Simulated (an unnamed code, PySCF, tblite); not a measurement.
Breaking a bond: BrNa, triplet (an excited spin state: the ground state is a singlet).

Levels: UKS-B3LYP/6-31G* = unrestricted B3LYP/6-31G*, spherical d (PySCF 2.14.0); UKS-B3LYP/LANL2DZ = unrestricted B3LYP/LANL2DZ, with its core potentials past Ne in PySCF; GFN2-xTB, 300 K electronic temperature (tblite); FCI = full CI/cc-pVDZ, cores with 3d frozen run with the unnamed code.

Energies relative to the lowest point of each curve between 3.85 and 5.65 Å, where full CI is lowest, in kcal/mol; the last columns give the difference from FCI:

```json
[
 {"R / Å": "2.07", "UKS-B3LYP/6-31G*": "51.4", "UKS-B3LYP/LANL2DZ": "66.6", "GFN2-xTB": "52.0", "FCI": "56.5", "UKS-B3LYP/6-31G* − FCI": "-5.0", "UKS-B3LYP/LANL2DZ − FCI": "10.1", "GFN2-xTB − FCI": "-4.5"},
 {"R / Å": "2.23", "UKS-B3LYP/6-31G*": "29.8", "UKS-B3LYP/LANL2DZ": "39.7", "GFN2-xTB": "28.7", "FCI": "32.7", "UKS-B3LYP/6-31G* − FCI": "-2.9", "UKS-B3LYP/LANL2DZ − FCI": "7.0", "GFN2-xTB − FCI": "-4.0"},
 {"R / Å": "2.36", "UKS-B3LYP/6-31G*": "19.3", "UKS-B3LYP/LANL2DZ": "26.0", "GFN2-xTB": "19.1", "FCI": "21.0", "UKS-B3LYP/6-31G* − FCI": "-1.7", "UKS-B3LYP/LANL2DZ − FCI": "5.0", "GFN2-xTB − FCI": "-1.9"},
 {"R / Å": "2.47", "UKS-B3LYP/6-31G*": "13.3", "UKS-B3LYP/LANL2DZ": "18.1", "GFN2-xTB": "14.2", "FCI": "14.4", "UKS-B3LYP/6-31G* − FCI": "-1.1", "UKS-B3LYP/LANL2DZ − FCI": "3.6", "GFN2-xTB − FCI": "-0.2"},
 {"R / Å": "2.63", "UKS-B3LYP/6-31G*": "7.9", "UKS-B3LYP/LANL2DZ": "10.6", "GFN2-xTB": "10.0", "FCI": "8.3", "UKS-B3LYP/6-31G* − FCI": "-0.5", "UKS-B3LYP/LANL2DZ − FCI": "2.3", "GFN2-xTB − FCI": "1.7"},
 {"R / Å": "2.71", "UKS-B3LYP/6-31G*": "6.1", "UKS-B3LYP/LANL2DZ": "8.2", "GFN2-xTB": "8.7", "FCI": "6.3", "UKS-B3LYP/6-31G* − FCI": "-0.2", "UKS-B3LYP/LANL2DZ − FCI": "1.8", "GFN2-xTB − FCI": "2.3"},
 {"R / Å": "2.80", "UKS-B3LYP/6-31G*": "4.6", "UKS-B3LYP/LANL2DZ": "6.1", "GFN2-xTB": "7.4", "FCI": "4.6", "UKS-B3LYP/6-31G* − FCI": "-0.1", "UKS-B3LYP/LANL2DZ − FCI": "1.4", "GFN2-xTB − FCI": "2.8"},
 {"R / Å": "2.87", "UKS-B3LYP/6-31G*": "3.7", "UKS-B3LYP/LANL2DZ": "4.8", "GFN2-xTB": "6.7", "FCI": "3.6", "UKS-B3LYP/6-31G* − FCI": "0.0", "UKS-B3LYP/LANL2DZ − FCI": "1.2", "GFN2-xTB − FCI": "3.0"},
 {"R / Å": "3.00", "UKS-B3LYP/6-31G*": "2.5", "UKS-B3LYP/LANL2DZ": "3.2", "GFN2-xTB": "5.5", "FCI": "2.3", "UKS-B3LYP/6-31G* − FCI": "0.2", "UKS-B3LYP/LANL2DZ − FCI": "0.9", "GFN2-xTB − FCI": "3.2"},
 {"R / Å": "3.07", "UKS-B3LYP/6-31G*": "2.0", "UKS-B3LYP/LANL2DZ": "2.6", "GFN2-xTB": "5.0", "FCI": "1.8", "UKS-B3LYP/6-31G* − FCI": "0.2", "UKS-B3LYP/LANL2DZ − FCI": "0.7", "GFN2-xTB − FCI": "3.2"},
 {"R / Å": "3.23", "UKS-B3LYP/6-31G*": "1.3", "UKS-B3LYP/LANL2DZ": "1.6", "GFN2-xTB": "3.9", "FCI": "1.0", "UKS-B3LYP/6-31G* − FCI": "0.2", "UKS-B3LYP/LANL2DZ − FCI": "0.5", "GFN2-xTB − FCI": "2.9"},
 {"R / Å": "3.42", "UKS-B3LYP/6-31G*": "0.8", "UKS-B3LYP/LANL2DZ": "0.9", "GFN2-xTB": "2.8", "FCI": "0.5", "UKS-B3LYP/6-31G* − FCI": "0.2", "UKS-B3LYP/LANL2DZ − FCI": "0.4", "GFN2-xTB − FCI": "2.2"},
 {"R / Å": "3.61", "UKS-B3LYP/6-31G*": "0.5", "UKS-B3LYP/LANL2DZ": "0.5", "GFN2-xTB": "2.0", "FCI": "0.3", "UKS-B3LYP/6-31G* − FCI": "0.2", "UKS-B3LYP/LANL2DZ − FCI": "0.3", "GFN2-xTB − FCI": "1.7"},
 {"R / Å": "3.85", "UKS-B3LYP/6-31G*": "0.3", "UKS-B3LYP/LANL2DZ": "0.3", "GFN2-xTB": "1.2", "FCI": "0.1", "UKS-B3LYP/6-31G* − FCI": "0.2", "UKS-B3LYP/LANL2DZ − FCI": "0.2", "GFN2-xTB − FCI": "1.1"},
 {"R / Å": "4.16", "UKS-B3LYP/6-31G*": "0.1", "UKS-B3LYP/LANL2DZ": "0.1", "GFN2-xTB": "0.6", "FCI": "0.0", "UKS-B3LYP/6-31G* − FCI": "0.1", "UKS-B3LYP/LANL2DZ − FCI": "0.1", "GFN2-xTB − FCI": "0.6"},
 {"R / Å": "4.59", "UKS-B3LYP/6-31G*": "0.0", "UKS-B3LYP/LANL2DZ": "0.0", "GFN2-xTB": "0.1", "FCI": "0.0", "UKS-B3LYP/6-31G* − FCI": "0.0", "UKS-B3LYP/LANL2DZ − FCI": "0.0", "GFN2-xTB − FCI": "0.1"},
 {"R / Å": "5.04", "UKS-B3LYP/6-31G*": "0.0", "UKS-B3LYP/LANL2DZ": "0.0", "GFN2-xTB": "0.0", "FCI": "0.0", "UKS-B3LYP/6-31G* − FCI": "0.0", "UKS-B3LYP/LANL2DZ − FCI": "0.0", "GFN2-xTB − FCI": "0.0"},
 {"R / Å": "5.65", "UKS-B3LYP/6-31G*": "0.0", "UKS-B3LYP/LANL2DZ": "0.0", "GFN2-xTB": "0.1", "FCI": "0.1", "UKS-B3LYP/6-31G* − FCI": "-0.1", "UKS-B3LYP/LANL2DZ − FCI": "-0.1", "GFN2-xTB − FCI": "0.0"},
 {"R / Å": "6.35", "UKS-B3LYP/6-31G*": "0.0", "UKS-B3LYP/LANL2DZ": "0.0", "GFN2-xTB": "0.4", "FCI": "0.2", "UKS-B3LYP/6-31G* − FCI": "-0.1", "UKS-B3LYP/LANL2DZ − FCI": "-0.1", "GFN2-xTB − FCI": "0.2"},
 {"R / Å": "7.21", "UKS-B3LYP/6-31G*": "0.0", "UKS-B3LYP/LANL2DZ": "0.1", "GFN2-xTB": "0.5", "FCI": "0.2", "UKS-B3LYP/6-31G* − FCI": "-0.2", "UKS-B3LYP/LANL2DZ − FCI": "-0.2", "GFN2-xTB − FCI": "0.3"},
 {"R / Å": "8.32", "UKS-B3LYP/6-31G*": "0.1", "UKS-B3LYP/LANL2DZ": "0.1", "GFN2-xTB": "0.6", "FCI": "0.3", "UKS-B3LYP/6-31G* − FCI": "-0.2", "UKS-B3LYP/LANL2DZ − FCI": "-0.2", "GFN2-xTB − FCI": "0.3"},
 {"R / Å": "9.74", "UKS-B3LYP/6-31G*": "0.1", "UKS-B3LYP/LANL2DZ": "0.1", "GFN2-xTB": "0.7", "FCI": "0.3", "UKS-B3LYP/6-31G* − FCI": "-0.3", "UKS-B3LYP/LANL2DZ − FCI": "-0.2", "GFN2-xTB − FCI": "0.4"}
]
```

UKS-B3LYP/6-31G* is furthest from FCI at 2.07 (-5.0 kcal/mol, below); its mean absolute difference over the points is 0.6 kcal/mol.

UKS-B3LYP/LANL2DZ is furthest from FCI at 2.07 (10.1 kcal/mol, above); its mean absolute difference over the points is 1.6 kcal/mol.

GFN2-xTB is furthest from FCI at 2.07 (-4.5 kcal/mol, below); its mean absolute difference over the points is 1.7 kcal/mol.
